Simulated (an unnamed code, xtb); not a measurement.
## A geometry optimisation of CH2Cl2Si with r2SCAN-D4/def2-SVP

The starting geometry of this gas-phase singlet has its atoms placed at random.

```yaml
atoms:
  - { symbol: C, position_ang: [-0.6713, 1.7357, -0.4091] }
  - { symbol: Cl, position_ang: [0.2880, 1.5367, 1.4652] }
  - { symbol: Cl, position_ang: [1.9568, 0.2252, 0.1659] }
  - { symbol: Si, position_ang: [0.4546, -1.5196, -0.9381] }
  - { symbol: H, position_ang: [0.2671, 0.2851, 0.9530] }
  - { symbol: H, position_ang: [-1.2255, 1.3070, 1.2385] }
```

Task: Guess where an optimisation with r2SCAN-D4/def2-SVP ends from this start.

Result: It ends as `ClC[Si]Cl`. Distances that change by over a tenth: Cl2–Cl3 (2.49 → 3.34 Å). Contacts that open: Cl2–H5 (1.35 → 2.38 Å), Cl2–H6 (1.55 → 2.38 Å). Contacts that close: C1–Cl2 (2.11 → 1.79 Å), C1–Si4 (3.48 → 1.92 Å), C1–H5 (2.20 → 1.11 Å), C1–H6 (1.79 → 1.11 Å), Cl3–Si4 (2.55 → 2.08 Å).

The energy falls by 13.54 eV over 26 steps:

```
step  E − E(last) (eV)
   1            13.542
   4             7.082
   7             3.088
   9             1.675
  12             0.097
  15             0.009
  18             0.003
  20             0.001
  23             0.000
  26             0.000
```

Final geometry (Å):

```xyz
6

C    -0.3487    0.7395    0.6479
Cl    0.6805    1.8639    1.5841
Cl    2.4046   -0.0122   -0.5784
Si    0.3708   -0.4617   -0.6715
H    -0.9101    0.1068    1.3640
H    -1.1274    1.3336    0.1294
```

From the same start GFN2-xTB reaches the same bonding as this run.

From so rough a start the end depends on the optimiser's path, so another program may land elsewhere. No frequencies were run, so the end isn't proven a minimum. Run with the unnamed code, 92 s on 1 thread of Arm Neoverse V2, with other jobs on the host.
